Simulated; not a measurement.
Question: The polonium ion Po76+, configuration [He] 2s2 2p4 (the NIST ground configuration). All-electron calculation, Dirac Kohn-Sham, LDA (Slater exchange, Perdew-Wang correlation), spin-unpolarised, spherical densities, point nucleus; open shells fill j = l - 1/2 first. Program: a radial shooting solver on a logarithmic mesh with Libxc functionals. Some entries of the table are withheld. Estimate them.

orbital  occ.  eigenvalue (hartree)  <r> (bohr)  <r^2> (bohr^2)
1s1/2       2             -3725.168     0.01551       0.0003344
2s1/2       2                   (1)     0.06321        0.004783
2p1/2       2             -877.8028     0.05153             (2)
2p3/2       2             -782.2793     0.06018             (3)
3s1/2       0             -374.6319         (4)         0.02622
3p1/2       0             -369.1530      0.1404             (5)
3p3/2       0             -341.9402      0.1530             (6)

Answer: 
(1) 2s1/2 eigenvalue (hartree): -894.4658
(2) 2p1/2 <r^2> (bohr^2): 0.003321
(3) 2p3/2 <r^2> (bohr^2): 0.004387
(4) 3s1/2 <r> (bohr): 0.1512
(5) 3p1/2 <r^2> (bohr^2): 0.02301
(6) 3p3/2 <r^2> (bohr^2): 0.02713

Run time: the run behind this needed 0.04 s of wall time on one thread (processor not recorded).
